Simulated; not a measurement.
The cobalt ion Co3+, configuration [Ar] 3d(3/2: 4, 5/2: 1) 4s1 (not the ground configuration).

All-electron calculation, Dirac Kohn-Sham, PBE, spin-unpolarised, spherical densities, finite nucleus; Fermi nuclear charge, rms radius 3.7875 fm. Program: a radial shooting solver on a logarithmic mesh with Libxc functionals.

Energy parts (Ry):
| part | energy |
|---|---|
| total | -2780.73292 |
| kinetic | 2822.89360 |
| electron-nucleus | -6585.97294 |
| Hartree | 1098.13188 |
| exchange-correlation | -115.78546 |

Orbitals (lengths in bohr, moments of r in powers of bohr; r(max) is where P^2 peaks; r(90%) holds 90 % of the orbital's charge):
orbital  occ.  eigenvalue (Ry)  r(90%)   r(max)       <r^4>
1s1/2       2        -561.5063   0.100  0.03678  0.00004640
2s1/2       2        -69.70592   0.396   0.2132     0.01034
2p1/2       2        -60.94270   0.365   0.1703    0.007598
2p3/2       4        -59.85398   0.370   0.1729    0.007961
3s1/2       2        -10.96656    1.14   0.6647      0.7106
3p1/2       2         -8.32674    1.21   0.6673      0.9053
3p3/2       4         -8.18351    1.22   0.6744      0.9448
3d3/2       4         -3.89109    1.48   0.6405       2.150
3d5/2       1         -3.87342    1.49   0.6427       2.181
4s1/2       1         -2.57814    3.08    1.892       38.30

The highest occupied level is 4s1/2 at -35.077 eV. The density falls to 0.001 e/bohr^3 at r = 3.30 bohr. Summed over all electrons, <r^2> = 16.33 bohr^2, which gives a Langevin (diamagnetic) susceptibility term of -12.9 x 10^-6 cm^3/mol. The electron density at the nucleus is 1.724e+04 e/bohr^3.

Time and hardware: the calculation behind this took 0.07 s on one thread (processor not recorded).
